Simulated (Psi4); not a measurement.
The aim was a calculation of hexafluoropropene (C3F6), singlet, at a GFN2-xTB geometry with CCSD/STO-3G in Psi4.

The Psi4 input:
```
memory 2 GB

molecule mol {
0 1
F 
C  1 1.309927
F  2 1.312509 1 111.674230
C  2 1.332691 1 125.194145 3 -179.999999
F  4 1.334833 2 121.354589 1 -0.000001
C  4 1.518222 2 123.103671 1 180.000000
F  6 1.337884 4 111.562534 2 -59.606422
F  6 1.337884 7 106.682388 4 -122.070336
F  6 1.325359 7 107.773566 8 -115.512299

set {
  basis sto-3g
  reference rhf
}

energy('ccsd')
print_variables()
```

Output, abridged:

```
Traceback (most recent call last):
  File "psi4", line 375, in <module>

  File "<string>", line 15
SyntaxError: '{' was never closed

!--------------------------------!
!                                !
!  '{' was never closed          !
!                                !
!--------------------------------!
```

Task: What went wrong, and how is it mended?

Result: The molecule block isn't closed. The program stops before any SCF cycle: `SyntaxError: '{' was never closed`. Mend: close it with }.
```diff
 F  6 1.325359 7 107.773566 8 -115.512299
+}
```
The mended run converges to -700.70955 Eh.
